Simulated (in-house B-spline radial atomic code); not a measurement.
Orbital energies and mean radii along the 11-electron series, configuration [Ne] 3s1. The effective charge is n√(-2ε), a non-relativistic measure. Computed with a radial B-spline atomic code at the basis-set limit: Dirac-Hartree-Fock, average of the configuration, finite nuclei.

| ion | Z | energy of 3s1/2 (Eh) | mean radius of 3s1/2 (bohr) | energy of 2p1/2 (Eh) | mean radius of 2p1/2 (bohr) | energy of 2p3/2 (Eh) | mean radius of 2p3/2 (bohr) | energy of 1s1/2 (Eh) | mean radius of 1s1/2 (bohr) | effective charge of 3s1/2 |
| --- | --- | --- | --- | --- | --- | --- | --- | --- | --- | --- |
| Am84+ | 95 | -485.84 | 0.12992 | -1160.06 | 0.042767 | -989.66 | 0.052958 | -4952.06 | 0.013002 | 93.515 |
| Cm85+ | 96 | ? | ? | ? | ? | ? | ? | ? | ? | ? |
| Bk86+ | 97 | -512.36 | 0.126 | -1225.6 | 0.041236 | -1036.25 | 0.051712 | -5209.74 | 0.012589 | 96.034 |
| Cf87+ | 98 | -526.02 | 0.12409 | -1259.51 | 0.040487 | -1059.98 | 0.051108 | -5342.29 | 0.012387 | 97.305 |
| Es88+ | 99 | ? | ? | ? | ? | ? | ? | ? | ? | ? |
| Fm89+ | 100 | -554.17 | 0.12037 | -1329.72 | 0.039019 | -1108.3 | 0.049936 | -5615.52 | 0.011992 | 99.876 |

**Question.** Fill in the row of Cm85+.

**Answer.** energy of 3s1/2 (Eh): -498.97; mean radius of 3s1/2 (bohr): 0.12794; energy of 2p1/2 (Eh): -1192.46; mean radius of 2p1/2 (bohr): 0.041995; energy of 2p3/2 (Eh): -1012.81; mean radius of 2p3/2 (bohr): 0.052329; energy of 1s1/2 (Eh): -5079.73; mean radius of 1s1/2 (bohr): 0.012794; effective charge of 3s1/2: 94.771.

**Question.** Fill in the row of Es88+.

**Answer.** energy of 3s1/2 (Eh): -539.95; mean radius of 3s1/2 (bohr): 0.12222; energy of 2p1/2 (Eh): -1294.21; mean radius of 2p1/2 (bohr): 0.039748; energy of 2p3/2 (Eh): -1084; mean radius of 2p3/2 (bohr): 0.050516; energy of 1s1/2 (Eh): -5477.58; mean radius of 1s1/2 (bohr): 0.012188; effective charge of 3s1/2: 98.586.

**Question.** How does the screening of 3s1/2 change?

**Answer.** Z less the effective charge goes from 1.48 at Z = 95 to 0.12 at Z = 100; as the effective charge is taken from the energy by the non-relativistic formula, relativistic binding enters this too.

Time and hardware: 6 timed runs behind this needed 0.35 to 0.68 s of wall time each (median 0.43 s), on one thread (processor not recorded).
